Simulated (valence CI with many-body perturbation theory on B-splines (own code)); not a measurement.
Values are calculated unless marked as measured or tabulated.
# Hyperfine factors and g values of Cm⁶²⁺

Level of theory: valence CI with perturbative core correlation (CI+MBPT): six valence electrons over a frozen Dirac-Fock core [Ar] 3d10, radial functions for each j: 9 s, 9 p, 8 d, 6 f, 3 g, 1 h, with the one-electron correlation potential Σ1 (screened to all orders), the two-electron term Σ2, the three-electron term Σ3, Breit, model QED; selected single and double excitations, second order for the rest, scaled by the run's own slope (own B-spline code, finite nucleus).

No measured spectrum was set against this ion. As an estimate, large intervals hold to a few tenths of a per cent, small ones and those within an open d or f shell to about a per cent. Among the levels kept, up to 680 cm⁻¹ of a level comes from second order outside the variational space, and about a tenth of that is noise between levels of different J, which matters for small intervals.

A/g_I is the dipole constant over the nuclear g factor μ/I (μ in nuclear magnetons, uniformly magnetised nucleus), B/Q the quadrupole constant per barn. Both hold the static response of the core; the bare values leave it out. Large factors of s and p1/2 electrons are usually good to 5 to 10 %; those of open d and f shells near neutrality can be off by tens of per cent, and small factors of p3/2, d and f electrons come from cancelling terms and can be off by a factor of two or in sign, in half-filled shells by more. B is blank for J = 1/2, where it vanishes, and for nearly pure S terms. Energies count from the lowest level. Levels with J = 0 are left out.

Levels are named by their leading jj configuration (3d3/2^4 stands for four electrons in 3d with j = 3/2), which in mixed levels can hold well under half, so a name can repeat and another be missing. Letters in brackets count levels of one name in rising energy.

| Level | E (Ry) | g | A/g_I (MHz) | A/g_I bare | B/Q (MHz/b) | B/Q bare |
| --- | --- | --- | --- | --- | --- | --- |
| (4s^2 4p1/2^2 4p3/2^2) J=2 | 0.000 | 1.330 | 160000 | 154000 | 18100 | 17700 |
| (4s^2 4p1/2^2 4p3/2 4d3/2) J=2 | 17.268 | 1.046 | 122000 | 119000 | -4460 | -4310 |
| (4s^2 4p1/2^2 4p3/2 4d3/2) J=1 | 17.682 | 1.093 | 117000 | 114000 | -161000 | -157000 |
| (4s^2 4p1/2^2 4p3/2 4d3/2) J=3 | 17.712 | 1.079 | 121000 | 118000 | 391000 | 382000 |
| (4s^2 4p1/2^2 4p3/2 4d5/2) J=4 | 23.156 | 1.248 | 78400 | 76500 | 392000 | 383000 |
| (4s^2 4p1/2^2 4p3/2 4d5/2) J=2 | 23.631 | 1.227 | 47700 | 47700 | -229000 | -223000 |
| (4s^2 4p1/2^2 4p3/2 4d5/2) J=3 | 24.695 | 1.212 | 69100 | 67800 | -24800 | -23700 |
| (4s^2 4p1/2^2 4p3/2 4d5/2) J=1 | 25.128 | 1.061 | -68100 | -62500 | 49600 | 48600 |
| (4s^2 4p1/2 4p3/2^3) J=1 | 28.276 | 1.493 | -420000 | -413000 | -175000 | -171000 |
| (4s^2 4p1/2 4p3/2^3) J=2 | 28.722 | 1.151 | 743000 | 723000 | -369000 | -360000 |
| (4s^2 4p1/2^2 4d3/2^2) J=2 | 34.880 | 0.769 | 83600 | 84100 | 1610 | 1570 |
| (4s 4p1/2^2 4p3/2^3) J=2 | 40.574 | 1.482 | 1740000 | 1700000 | -342000 | -334000 |
| (4s^2 4p1/2^2 4d3/2 4d5/2) J=3 | 41.090 | 1.071 | 47200 | 47800 | 9770 | 9530 |
| (4s^2 4p1/2^2 4d3/2 4d5/2) J=4 | 41.348 | 1.039 | 54400 | 54700 | 150000 | 147000 |
| (4s^2 4p1/2^2 4d3/2 4d5/2) J=2 | 41.532 | 1.143 | 37700 | 38200 | -39300 | -39000 |
| (4s^2 4p1/2^2 4d3/2 4d5/2) J=1 | 41.820 | 1.505 | -3740 | -3190 | 20100 | 19900 |
| (4s 4p1/2^2 4p3/2^3) J=1 | 41.911 | 1.175 | -1340000 | -1310000 | -144000 | -141000 |
| (4s^2 4p1/2^2 4p3/2 4f5/2) J=3 | 43.042 | 0.981 | 53100 | 52600 | -75300 | -74400 |
| (4s^2 4p1/2^2 4p3/2 4f5/2) J=2 | 43.404 | 0.921 | 26300 | 27500 | -225000 | -220000 |
| (4s^2 4p1/2^2 4p3/2 4f5/2) J=1 | 43.590 | 0.479 | -95500 | -87800 | 35900 | 34500 |
| (4s^2 4p1/2^2 4p3/2 4f5/2) J=4 | 43.900 | 1.090 | 66800 | 66100 | 224000 | 218000 |
| (4s^2 4p1/2 4p3/2^2 4d3/2) J=2 [a] | 45.050 | 1.030 | 384000 | 375000 | -173000 | -169000 |
| (4s^2 4p1/2 4p3/2^2 4d3/2) J=1 [a] | 45.067 | 1.013 | 307000 | 299000 | -42900 | -42200 |
| (4s^2 4p1/2^2 4p3/2 4f7/2) J=5 | 45.113 | 1.196 | 54700 | 53700 | 339000 | 328000 |
| (4s^2 4p1/2^2 4p3/2 4f7/2) J=3 | 45.125 | 1.151 | 11400 | 12700 | -275000 | -269000 |
| (4s^2 4p1/2^2 4p3/2 4f7/2) J=4 | 45.205 | 1.146 | 42300 | 42000 | -41300 | -42000 |
| (4s^2 4p1/2 4p3/2^2 4d3/2) J=3 [a] | 45.469 | 1.067 | 363000 | 354000 | 10200 | 10300 |
| (4s^2 4p1/2 4p3/2^2 4d3/2) J=4 | 45.845 | 1.044 | 422000 | 412000 | 62300 | 61900 |
| (4s^2 4p1/2^2 4p3/2 4f7/2) J=2 | 45.904 | 1.059 | -56000 | -51500 | 87300 | 83600 |
| (4s^2 4p1/2 4p3/2^2 4d3/2) J=2 [b] | 46.476 | 0.799 | 621000 | 608000 | 203000 | 199000 |
| (4s^2 4p1/2 4p3/2^2 4d3/2) J=3 [b] | 47.351 | 1.169 | -7460 | -7530 | 37000 | 36500 |
| (4s^2 4p1/2 4p3/2^2 4d3/2) J=2 [c] | 47.530 | 1.248 | 216000 | 209000 | -9350 | -9660 |
| (4s^2 4p1/2 4p3/2^2 4d3/2) J=1 [b] | 47.713 | 1.534 | 490000 | 473000 | 29400 | 28800 |
| (4s^2 4p1/2^2 4d5/2^2) J=4 | 48.272 | 1.165 | 35300 | 35700 | 43400 | 42700 |
| (4s^2 4p1/2^2 4d5/2^2) J=2 | 48.430 | 1.177 | 26400 | 27200 | -21400 | -21300 |
| (4s^2 4p1/2 4p3/2^2 4d3/2) J=1 [c] | 48.438 | 0.846 | -541000 | -525000 | 17000 | 17100 |

Run time: the run behind this took 14 min of wall time on one thread of Intel Xeon at 2.3 GHz. The host was shared, so the time is rough.
